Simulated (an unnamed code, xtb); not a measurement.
One start, two levels: VOCl3, start shape: tetrahedral.

```xyz
5

V      0.0377     0.0799     0.0841
O      0.6795     1.4405     1.5162
Cl    -0.3728     1.3570    -2.2442
Cl    -2.2556    -1.0607     0.8965
Cl     1.9112    -1.8167    -0.2527
```
Charge 0, spin multiplicity 1.

With GFN2-xTB in xtb 6.7.1 the first stationary point (minimum) lies 151.1 kcal/mol below the start; the intended bonds are there, in a shape that is tetrahedral; point group C3v.

**Question.** What does PBE-D3(BJ)/def2-TZVP, restricted in the unnamed code give from the same start?

**Answer.** The same connectivity: the first stationary point (minimum) lies 159.1 kcal/mol below the start; the intended bonds are there, in a shape that is tetrahedral; point group C3v.
Bond lengths (Å): V1–O2 1.572, V1–Cl3 2.147, V1–Cl4 2.147, V1–Cl5 2.147; angles (°): O2–V1–Cl3 108.4, O2–V1–Cl4 108.4, O2–V1–Cl5 108.4, Cl3–V1–Cl4 110.6, Cl3–V1–Cl5 110.6, Cl4–V1–Cl5 110.5.  Bonds are judged by distance (1.2 times the sum of covalent radii, 1.32 for bridging hydrogen, 1.5 where pieces are held stiffly; atoms across a flat four-ring of two O, N, S or halogen bridges, and doubly bridged s-block atoms, are not joined).
